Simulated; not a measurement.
Isomers of C₂H₅BO, relaxed with PBE0-D4/def2-TZVP; electronic energies, one conformer each and not always the lowest. Functionals use def2-TZVPP; CBS adds triple-zeta CCSD(T) − MP2 to the MP2 limit of def2-TZVPP and def2-QZVPP.

(1) Order them by energy at frozen-core CCSD(T)/CBS, lowest first. (Best estimate.)
A. `OB1CC1`
B. `OC1BC1`
C. `CC1BO1`
D. `B1CCO1`
E. `BC1CO1`
F. `BC(C)=O`
G. `BC(=C)O`
H. `BOC=C`

(2) How do PBE0-D4, B3LYP-D4, B3LYP, ωB97M-V place them (kJ/mol, against `B1CCO1`)? (Best estimate.)

Answers

(1) D (0.0 kJ/mol), A (10.9 kJ/mol), H (29.4 kJ/mol), C (56.5 kJ/mol), F (128.2 kJ/mol), G (141.0 kJ/mol), E (226.5 kJ/mol), B (237.0 kJ/mol).

(2) Computed: 
```
   isomer  PBE0-D4  B3LYP-D4  B3LYP  ωB97M-V
  `BOC=C`     41.7      15.4   14.2     34.3
 `OB1CC1`      4.1       5.2    3.9      7.0
`BC(=C)O`    148.2     128.0  128.2    146.7
 `CC1BO1`     57.3      51.0   50.0     56.7
 `BC1CO1`    222.0     218.8  218.1    226.0
`BC(C)=O`    126.1     114.3  113.3    124.6
 `OC1BC1`    228.4     230.4  229.6    232.2
```

B3LYP here is the variant with VWN-RPA as its local correlation; programs differ in this.

Wall times of runs on species here (9 atoms): PBE0-D4/def2-TZVPP single point (8 runs), 0.9 to 15 s each; PBE0-D4/def2-TZVP vibrational analysis (8 runs), 33 s to 6.5 min each. They ran on 2 to 4 threads of various AMD EPYC, Arm Neoverse and Intel Xeon processors (where recorded). Some hosts were shared, and the program was a development build.
